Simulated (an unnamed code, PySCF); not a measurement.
Reaction R1 → P1 + P2, each structure at its B3LYP-D3(BJ)/def2-TZVP stationary point, reached from a drawn start (curvature not checked).
R1, Cl4H3NSi (SMILES Cl[Si](Cl)(Cl)Cl.N) (charge 0, multiplicity 1):
```xyz
9

Si    -0.0001    -0.0001    -1.5843
N     -0.0002     0.0000     1.7635
H      0.4125     0.8497     2.1311
H     -0.9414    -0.0676     2.1334
H      0.5298    -0.7815     2.1322
Cl    -0.0001    -0.0003    -3.6293
Cl     1.9364     0.1465    -0.9820
Cl    -1.0955     1.6035    -0.9822
Cl    -0.8416    -1.7503    -0.9823
```
P1, Cl3H2NSi (SMILES N[Si](Cl)(Cl)Cl) (charge 0, multiplicity 1, Z-matrix in Å and degrees):
```
Si
N 1 1.6862
H 2 1.0075 1 121.08
H 2 1.0075 3 112.95 1 -155.52
Cl 1 2.0424 2 108.28 3 42.76
Cl 1 2.0424 2 108.30 3 163.51
Cl 1 2.0541 2 115.20 3 -76.86
```
P2, HCl (SMILES Cl) (charge 0, multiplicity 1):
```xyz
2

Cl     0.00000     0.00000     0.64101
H      0.00000     0.00000    -0.64101
```

P less R. No zero-point or thermal terms. One arrangement of each flexible species, with no search for the lowest. No counterpoise correction.

Run with the unnamed code with Gaussian orbitals; PySCF for M06-2X and the D3/D4 terms. Each number belongs to the level named beside it.

### Question
One of these levels gives 35.0 kJ/mol for the reaction energy. Which one is it?
A) BLYP-D4/def2-TZVPPD
B) M06-2X/def2-TZVPPD
C) CAM-B3LYP-D4/def2-TZVPPD
D) revPBE-D3(BJ)/def2-TZVPPD

### Answer
A, BLYP-D4/def2-TZVPPD. The others give 38.2 (revPBE-D3(BJ)/def2-TZVPPD), 30.2 (M06-2X/def2-TZVPPD), 27.0 (CAM-B3LYP-D4/def2-TZVPPD)
